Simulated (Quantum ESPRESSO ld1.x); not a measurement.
Q: The mean radii <r> (bohr) of the occupied orbitals of an atom or ion are listed with their occupations. Calculated with ld1.x of Quantum ESPRESSO 7.5: scalar-relativistic Kohn-Sham, LDA (Slater exchange, VWN5 correlation), spin-polarised, spherical densities, point nucleus.

orbital  occ.      <r>
1s up       1  0.01381
1s down     1  0.01381
2s up       1  0.05603

Name the element and its charge. Open shells, if any, are filled with parallel spins first.

A: Z = 91, protactinium, charge +88: Pa88+ in [He] 2s1. The 1s radius gives Z: for a bare nucleus <r> = (2 gamma + 1)/(2Z) with gamma = sqrt(1 - (Z/c)^2), 0.01371 bohr for Z = 91, and screening makes it slightly larger (0.01381 here). The occupations add up to 3, and the charge is Z minus that.

Cost: the run behind this took 0.56 s of wall time on one thread (processor not recorded).
